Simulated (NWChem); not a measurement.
```
                SMILES   formula       geometry optimised at
-  -------------------  --------  --------------------------
A  FC1(F)C[C@H]1[SiH3]  C3H6F2Si               PBE0/def2-SVP
B       C[NH][AlH][Cl]  CH5AlClN         PBE-D3(BJ)/def2-SVP
C      C[CH](C)[Mg][F]   C3H7FMg  B3LYP/6-31G* (spherical d)
D                  CBN     CH6BN               PBE0/def2-SVP
```

### Question
Rank by static isotropic polarisability, lowest first, as NWChem gives it at PBE/6-31+G*. Flexible species stand in one conformer each, which need not be the lowest.

### Answer
D (36.5 bohr³), B (59.6 bohr³), A (61.9 bohr³), C (64.8 bohr³)
